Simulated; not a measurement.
A nudged elastic band was laid between two geometries of CH4BrFOSi (9 atoms, charge 0, multiplicity 1).

All numbers below come from RKS PBE-D4/def2-SVP.

| Item | Value |
| --- | --- |
| movable images | 5 |
| climbing image | yes |
| spring | 5.0 eV/Å² |
| optimiser | quadratic models (default) |
| start path | through a guess of the saddle point |
| force threshold | 0.03 eV/Å |
| iteration limit | 60 |
| end points | relaxed |

Initial state:

```xyz
9
Properties=species:S:1:pos:R:3
O 0.199 1.606 -0.377
C 0.496 0.264 -0.441
Br 0.030 -0.561 -2.249
Si -0.578 -0.650 0.845
F -0.178 -2.236 0.816
H 0.816 2.103 -0.950
H 1.580 0.026 -0.367
H -2.021 -0.476 0.493
H -0.256 -0.122 2.213
```

Final state:

```xyz
9
Properties=species:S:1:pos:R:3
O 0.994 1.370 -0.018
C 0.422 0.238 -0.527
Br -1.111 0.639 -1.864
Si -0.574 -0.726 0.778
F 0.445 -1.232 1.964
H 1.562 1.784 -0.697
H 1.092 -0.380 -1.163
H -1.161 -1.937 0.128
H -1.581 0.198 1.382
```

**Question.** What changes between the two ends?

**Answer.** No bond is made or broken. The dihedral H7–C2–Si4–H8 goes from -169 to -46°.

**Question.** What energy profile does the band end with?

**Answer.** The run converged. The highest image is number 3 of 0 to 6, 8.2 kJ/mol above the first end and 15.0 kJ/mol above the last; the last end lies 6.8 kJ/mol below the first. A vibrational analysis at the climbing image gives one clearly imaginary mode, 70i cm⁻¹: a first-order saddle point.

```json
{"image": "0", "path coordinate (Å)": "0.00", "energy (kJ/mol)": "0.0", "dihedral H7–C2–Si4–H8 (°)": "-169"}
{"image": "1", "path coordinate (Å)": "0.61", "energy (kJ/mol)": "2.0", "dihedral H7–C2–Si4–H8 (°)": "-150"}
{"image": "2", "path coordinate (Å)": "1.21", "energy (kJ/mol)": "6.1", "dihedral H7–C2–Si4–H8 (°)": "-131"}
{"image": "3", "path coordinate (Å)": "1.82", "energy (kJ/mol)": "8.2", "dihedral H7–C2–Si4–H8 (°)": "-113"}
{"image": "4", "path coordinate (Å)": "2.52", "energy (kJ/mol)": "4.8", "dihedral H7–C2–Si4–H8 (°)": "-91"}
{"image": "5", "path coordinate (Å)": "3.22", "energy (kJ/mol)": "-2.4", "dihedral H7–C2–Si4–H8 (°)": "-69"}
{"image": "6", "path coordinate (Å)": "3.92", "energy (kJ/mol)": "-6.8", "dihedral H7–C2–Si4–H8 (°)": "-46"}
```

**Question.** What is the geometry of the highest image?

**Answer.** 
```xyz
9
Properties=species:S:1:pos:R:3
O 0.607 1.555 -0.147
C 0.419 0.243 -0.516
Br -0.581 0.070 -2.291
Si -0.599 -0.675 0.831
F 0.329 -1.935 1.329
H 1.240 1.972 -0.764
H 1.357 -0.307 -0.750
H -1.883 -1.225 0.302
H -0.802 0.257 1.989
```

**Question.** What are the harmonic wavenumbers there?

**Answer.** 70i, 151, 183, 265, 305, 439, 533, 603, 691, 697, 832, 877, 927, 1049, 1134, 1194, 1353, 2188, 2221, 2979, 3656 cm⁻¹.

Time of the run: 56 s on 2 threads of Intel(R) Xeon(R) Platinum 8488C (Sapphire Rapids) (shared host), peak memory 0.19 GiB.
